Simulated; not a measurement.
Input for the program:
Input:
```yaml
crystal:
  periodic: [false, false, false]
  atoms:
    - {symbol: Br, position_ang: [-0.00000000, -0.00000000, -1.11909265]}
    - {symbol: Br, position_ang: [0.00000000, 0.00000000, 1.11909265]}
basis:
  gaussian:
    orbitals: 6-31G*
hamiltonian:
  xc: pbe
total_charge: 1
magnetization: {spin_polarized: true, initial_magnetization: 1}
```

### Question
Predict the number of basis functions from PBE/6-31G* run with an electronic-structure code.

### Answer
70

### Question
Give the total energy at the level PBE/6-31G*.

### Answer
-5146.5541 Eh
